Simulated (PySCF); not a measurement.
Species: C6H14Ge.
Atom-mapped SMILES: `[CH2:1]=[C:2]([CH3:3])[C@@H:4]([CH3:5])[CH2:6][GeH3:7]` (hydrogens: H8, H9 on C1; H10, H11, H12 on C3; H13 on C4; H14, H15, H16 on C5; H17, H18 on C6; H19, H20, H21 on Ge7)

Cartesian coordinates in Å at the PBE0-D3(BJ)/def2-SVP level; atoms count from 1:
```
atom  x, y, z in Å
C1    -0.8121   -1.4778   -1.0923
C2    -0.7398   -0.3946   -0.3090
C3    -1.4225   -0.3413    1.0256
C4     0.0515    0.8238   -0.7428
C5    -0.8227    2.0743   -0.8426
C6     1.2660    1.0719    0.1635
Ge7    2.4357   -0.4870    0.4072
H8    -0.3192   -1.5105   -2.0684
H9    -1.3644   -2.3696   -0.7825
H10   -2.2241    0.4155    1.0325
H11   -1.8699   -1.3104    1.2852
H12   -0.7203   -0.0653    1.8290
H13    0.4352    0.6024   -1.7535
H14   -0.2455    2.9182   -1.2513
H15   -1.6894    1.9034   -1.4996
H16   -1.1998    2.3830    0.1453
H17    0.9474    1.4164    1.1621
H18    1.8787    1.8870   -0.2559
H19    1.7892   -1.5355    1.3312
H20    3.7631   -0.0275    1.0468
H21    2.7441   -1.1386   -0.9551
```

Level: CAM-B3LYP/def2-SVPD in PySCF, non-relativistic, on one gas-phase PBE0-D3(BJ)/def2-SVP geometry that isn't relaxed in the solvent. The solvent is an IEF-PCM continuum (Bondi radii, 1.10 Å for H, scaled by 1.2), and excitations are vertical TDDFT with non-equilibrium linear response and a frozen core. Only the electrostatic response of the medium enters. Spin–orbit coupling is left out although an atom past zinc is present.

Gas-phase singlets (H = HOMO, L = LUMO):

```
state  E (eV)  λ (nm)      f           leading configurations
   S1   6.957     178  0.016               H→L 73%, H→L+3 12%
   S2   7.050     176  0.265             H→L+1 78%, H→L+2 14%
   S3   7.697     161  0.007    H→L+3 50%, H→L+5 13%, H→L 10%
   S4   7.767     160  0.021  H→L+2 44%, H→L+4 14%, H→L+5 10%
   S5   7.851     158  0.020  H-1→L 30%, H→L+4 15%, H→L+2 10%
```

Task: How does the list change in chloroform (ε = 4.711)?

Result: 
| state | E (eV) | λ (nm) | f | leading configurations | change by rank (eV) |
| --- | --- | --- | --- | --- | --- |
| S1 | 6.884 | 180 | 0.333 | H→L+1 45%, H→L 29%, H→L+2 22% | -0.073 |
| S2 | 6.984 | 178 | 0.062 | H→L 42%, H→L+1 35%, H→L+3 15% | -0.066 |
| S3 | 7.719 | 161 | 0.017 | H→L+3 53%, H→L 14% | +0.022 |
| S4 | 7.769 | 160 | 0.054 | H→L+2 66%, H→L+1 12% | +0.002 |
| S5 | 7.800 | 159 | 0.008 | H-1→L+1 20%, H-2→L+1 19%, H-2→L+2 12% | -0.051 |

Task: How do the frontier levels move from gas to chloroform?

Result: 
| orbital | gas (eV) | solvent (eV) | change (eV) | Löwdin shares, gas | Löwdin shares, solvent |
| --- | --- | --- | --- | --- | --- |
| LUMO+2 | 1.60 | 1.68 | +0.08 | Ge7 18 %, C1 14 %, C2 14 %, C5 7 % | Ge7 18 %, C1 14 %, C2 14 %, C5 6 % |
| LUMO+1 | 1.31 | 1.41 | +0.10 | C2 17 %, C1 15 %, Ge7 8 %, C5 7 % | C2 17 %, C1 15 %, C5 7 %, Ge7 7 % |
| LUMO | 1.04 | 1.12 | +0.08 | Ge7 38 %, H20 6 %, H19 6 %, C3 6 % | Ge7 43 %, H19 8 %, H20 7 %, H21 7 % |
| HOMO | -8.50 | -8.42 | +0.08 | C1 38 %, C2 32 %, C3 6 %, C4 4 % | C1 38 %, C2 32 %, C3 7 %, C4 4 % |
| HOMO-1 | -9.65 | -9.54 | +0.11 | C6 33 %, Ge7 24 %, C5 9 %, C4 8 % | C6 33 %, Ge7 23 %, C5 9 %, C4 8 % |
| HOMO-2 | -10.34 | -10.25 | +0.09 | Ge7 24 %, H20 17 %, H19 11 %, C4 10 % | Ge7 17 %, C4 13 %, H20 11 %, C2 11 % |
| HOMO-3 | -10.47 | -10.40 | +0.07 | Ge7 31 %, H21 24 %, C6 10 %, H19 8 % | Ge7 24 %, H21 18 %, C6 12 %, C4 10 % |

The HOMO–LUMO gap goes from 9.54 to 9.54 eV. Rows go by rank; for HOMO-3 and HOMO-2 the atom shares or the degeneracy differ between the runs, so the row needn't follow one orbital.

Timing: of two timed runs behind this (TDDFT CAM-B3LYP/def2-SVPD; inputs of 21 atoms), the shorter needed 2.7 min of wall time and the longer 12 min, on one thread of Arm Neoverse N1. The hosts were shared with other jobs, which can slow a run.
